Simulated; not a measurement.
Question: The rutherfordium ion Rf27+ is in [Xe] 4f14 5d(3/2: 4, 5/2: 5). Calculated with a radial shooting solver on a logarithmic mesh with Libxc functionals: Dirac Kohn-Sham, PBE, spin-unpolarised, spherical densities, finite nucleus; Fermi nuclear charge, rms radius of each element as measured or else 0.836 A^(1/3) + 0.57 fm. Sub-shells are occupied by j as written (lower j first in brackets). One electron is removed from 5d3/2, 5p1/2, 5d5/2, 5p3/2 in turn, with full relaxation. Which removal costs least, and what does each cost?

Answer: 5d5/2 827.24 eV; 5d3/2 851.13 eV; 5p3/2 987.33 eV; 5p1/2 1130.5 eV. The 5d5/2 electron leaves first.

Time and hardware: 5 timed runs behind this took 0.21 s of wall time each, on one thread (processor not recorded).
